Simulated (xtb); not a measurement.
Ga(H)2(iPr) (C3H9Ga), SMILES [CH](C)(C)[GaH2]. All values are semi-empirical tight-binding results from xtb (GFN2-xTB unless named), good for trends rather than for accurate numbers. Geometry: GFN2-xTB. The structure was generated by enumeration; whether it is a known compound was not checked.

For metal compounds this method's bond lengths and energies can be far off.

- point group as xtb finds it: Cs
- orbital gap: 4.49 eV
- zero-point energy: 63.1 kcal/mol
- G − E(el) at 298.15 K (modified RRHO): 43.3 kcal/mol
